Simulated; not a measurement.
Reactions of CH5FOSi2 (`FC1O[SiH]1[SiH3]`).

Calculated with an electronic-structure code (gas phase, PBE0-D4/def2-TZVP geometries, no zero-point term in ΔE). CCSD(T)/CBS adds triple-zeta CCSD(T) − MP2 to the extrapolated MP2 energy (def2 sets, frozen cores). This one scheme is used for every species. Elements past krypton have def2 core potentials. For Br, Sn outer-core shells are correlated without core-valence functions, which leaves a few kJ/mol of doubt a bond. Scalar relativity is left out up to krypton. One conformer a species, not always the lowest.

Q: Order these by ΔE at CCSD(T)/CBS, lowest first. (An estimate is asked.)
A. `F[C@H]1O[Si@H]1[SiH3]` + `[SH][SnH3]` → `[SiH3][S][SnH3]` + `FC1O[SiH2]1`
B. `F[C@H]1O[Si@H]1[SiH3]` + HBr → `[SiH3][Si@H]1O[C@@H]1Br` + H–F
C. `F[C@H]1O[Si@H]1[SiH3]` + `C=C[SiH2]O` → `C=C[SiH2]O[SiH3]` + `FC1O[SiH2]1`
D. `F[C@H]1O[Si@H]1[SiH3]` + `CS[Si]O` → `CS[Si]O[SiH3]` + `FC1O[SiH2]1`

A: C (-23.9 kcal/mol), D (-20.5 kcal/mol), A (-14.2 kcal/mol), B (-5.3 kcal/mol).

Largest T1 diagnostic: 0.016, for `F[C@H]1O[Si@H]1[SiH3]`.

Wall times of runs on species here: PBE0-D4/def2-TZVP vibrational analysis (9 runs), 1.2 s to 5.3 min each. They ran on 2 to 4 threads of various AMD EPYC, Arm Neoverse and Intel Xeon processors (where recorded). Some shared hosts; development build.
